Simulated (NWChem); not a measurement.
|  | SMILES | formula | geometry optimised at |
|---|---|---|---|
| A | [NH2][Sn][OH] | SnNH3O, singlet | PBE0/def2-SVP |
| B | [Br][Ge][I] | GeIBr, singlet | PBE0/def2-SVP |
| C | O[Si]I | SiHOI, singlet | PBE0/def2-SVP |
| D | [OH][W](=[S])([Cl])=[NH] | WNH2SOCl | PBE0/def2-SVP |

Rank by dipole moment, lowest first, as NWChem gives it at PW6B95/def2-SVP; def2 core potentials past Kr. Flexible species stand in one conformer each, which need not be the lowest.

B (1.68 D), A (2.37 D), C (2.93 D), D (3.51 D)
